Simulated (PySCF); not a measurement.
## [Sm(ox)]+ at several levels of theory

Computed with PySCF 2.14.0 (density fitting, no spin-orbit coupling) at the geometry relaxed with PBE0:

```xyz
7
[Sm(ox)]+ (singlet in the valence; each metal's 4f electrons, 5 of them, lie in its core potential, out of spins and levels)
Sm    0.0000    0.0000   -0.7981
O     1.2538    0.0000    0.8077
O    -1.2538    0.0000    0.8077
C     0.7849    0.0000    2.0968
C    -0.7849    0.0000    2.0968
O     1.4467    0.0000    3.0701
O    -1.4467    0.0000    3.0701
```

| level | basis | state | HOMO (eV) | gap (eV) | charge on Sm1 (e) | population of f-type functions on Sm1 (polarisation alone where 4f lies in the core) | dipole about the centre of mass (D) | largest force component (eV/Å) |
| --- | --- | --- | --- | --- | --- | --- | --- | --- |
| PBE0 | Sm lcecp-1-SVP with ECP51, O def2-SVP, C def2-SVP | singlet | -12.01 | 4.18 | 1.54 | 0.08 | 11.72 | 0.00 |
| BLYP | the same | singlet | -10.43 | 1.89 | 1.37 | 0.07 | 10.43 | 1.37 |
| PBE0 | Sm lcecp-1-TZVP with ECP51, O def2-TZVP, C def2-TZVP | singlet | -11.99 | 4.19 | 1.72 | 0.08 | 12.08 | 0.44 |

In the lcecp rows the 4f levels are missing from HOMO and gap, and the state counts the valence alone.

Charges are Mulliken's, which hang on the basis. The relaxation used the grid (50, 194), these runs (75, 302) or, all-electron (x2c bases, spin-free X2C Hamiltonian), (99, 590).

Q: What does B3LYP with Sm lcecp-1-SVP with ECP51, O def2-SVP, C def2-SVP give here?

A: state singlet, HOMO (eV) -11.75, gap (eV) 3.57, charge on Sm1 (e) 1.49, population of f-type functions on Sm1 (polarisation alone where 4f lies in the core) 0.08, dipole about the centre of mass (D) 11.47, largest force component (eV/Å) 0.51. Time: 11 s on 2 threads of Arm Neoverse N1, on a shared host, from an already converged density.

In the first row's basis the gap widens with exact exchange: 1.9 eV for BLYP (none); 3.6 to 4.2 eV for B3LYP, PBE0 (a fixed share).

An lcecp potential fixes the number of 4f electrons, so in runs with it no electron can move into or out of that shell.
